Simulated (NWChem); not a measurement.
# GaH$_{4}$OF; SMILES of its parts O.[F][GaH2]

```xyz
7

Ga     0.2966    -0.4750     0.0065
H      0.8224    -0.9421     1.4081
H      0.8629    -0.7576    -1.4373
F     -1.4800    -0.0883    -0.0026
O      0.3194     1.6941     0.0717
H     -0.6641     1.6103     0.0779
H      0.5498     2.0563    -0.8010
```
Atoms are numbered in this order, from 1.

Computed with NWChem. Pople sets run with spherical d functions. Coordinates come from a B3LYP/6-31G* (spherical d) optimisation. Ions are spin-unrestricted doublets at the neutral geometry; other ion states weren't tried. Functional: LC-ωPBE (HJS hole) with 6-31G*; rows give the range parameter ω in 1/bohr.

| range parameter (1/bohr) | vertical ionisation energy, ΔSCF (eV) | −ε(HOMO) (eV) | ΔSCF minus −ε(HOMO) (eV) |
|---|---|---|---|
| 0.15 | 10.44 | 8.89 | 1.55 |
| 0.35 | 11.02 | 10.70 | 0.32 |
| 0.50 | 11.35 | 11.47 | -0.12 |
| 0.60 | 11.48 | 11.79 | -0.31 |
| 0.80 | 11.61 | 12.16 | -0.55 |
